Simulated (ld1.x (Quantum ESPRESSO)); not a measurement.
**Scattering properties, TM potential for Rn (Z = 86)**

- Element: Rn (Z = 86)
- Generator: ld1.x (Quantum ESPRESSO) 7.5
- Type: norm-conserving Troullier–Martins (Kleinman–Bylander form)
- Functional: LDA (PZ)
- Relativity: scalar-relativistic
- Frozen core: [Xe] 4f14 5d10
- Valence charge: 8
- Reference configuration: 6s2 6p6
- Partial waves: 6p (bound): rc 1.34 bohr; 6s (bound): rc 1.75 bohr
- Local potential: the s channel
- Core correction: none

The phase is arctan(r·u′/u) with u = r·R(r), unwrapped; energies in Ry, scanned from -4 to 5 Ry. A pole is an energy at which the radial function vanishes at the test radius. The pseudo phase is shifted by a multiple of π to meet the all-electron one at the reference energy, and phase errors are pseudo minus all-electron; the curves can meet again beyond the range given. Levels narrower than the energy grid can be missing from the lists of poles.

Q: For each channel, where are the poles, and over which energies does the pseudopotential scatter like the atom?

A:

```tsv
channel	radius (bohr)	reference energy (Ry)	poles, all-electron	poles, pseudo	unbroken range about the reference energy with phases within 0.05 rad	phase error 1 Ry above the reference energy (rad)
s	1.90	-1.63	2.40	2.13	below 4.9	-0.003
p	1.90	-0.58	none	none	the whole range	-0.003
```

Note: ghost state, extra bound levels that the all-electron valence spectrum of the same l lacks: p at -95.1 eV. A true bound ghost makes a file unfit for plane-wave use.

Phases in the p channel:

| E (Ry) | all-electron | pseudo |
| --- | --- | --- |
| -4.00 | 1.246 | 1.249 |
| -3.76 | 1.231 | 1.233 |
| -3.52 | 1.214 | 1.216 |
| -3.28 | 1.195 | 1.196 |
| -3.04 | 1.173 | 1.174 |
| -2.80 | 1.148 | 1.149 |
| -2.56 | 1.119 | 1.119 |
| -2.32 | 1.084 | 1.084 |
| -2.08 | 1.043 | 1.043 |
| -1.84 | 0.993 | 0.993 |
| -1.60 | 0.932 | 0.932 |
| -1.36 | 0.855 | 0.855 |
| -1.12 | 0.756 | 0.756 |
| -0.88 | 0.630 | 0.630 |
| -0.64 | 0.466 | 0.466 |
| -0.40 | 0.258 | 0.258 |
| -0.16 | 0.011 | 0.011 |
| 0.08 | -0.251 | -0.252 |
| 0.32 | -0.496 | -0.498 |
| 0.56 | -0.702 | -0.706 |
| 0.80 | -0.865 | -0.869 |
| 1.04 | -0.991 | -0.996 |
| 1.28 | -1.089 | -1.094 |
| 1.52 | -1.165 | -1.172 |
| 1.76 | -1.227 | -1.234 |
| 2.00 | -1.277 | -1.284 |
| 2.24 | -1.318 | -1.326 |
| 2.48 | -1.353 | -1.361 |
| 2.72 | -1.382 | -1.391 |
| 2.96 | -1.408 | -1.418 |
| 3.20 | -1.430 | -1.441 |
| 3.44 | -1.450 | -1.461 |
| 3.68 | -1.468 | -1.480 |
| 3.92 | -1.484 | -1.497 |
| 4.16 | -1.498 | -1.512 |
| 4.40 | -1.512 | -1.526 |
| 4.64 | -1.524 | -1.540 |
| 4.88 | -1.535 | -1.553 |

The calculation behind this needed 2.8 s of wall time on one thread (processor not recorded).
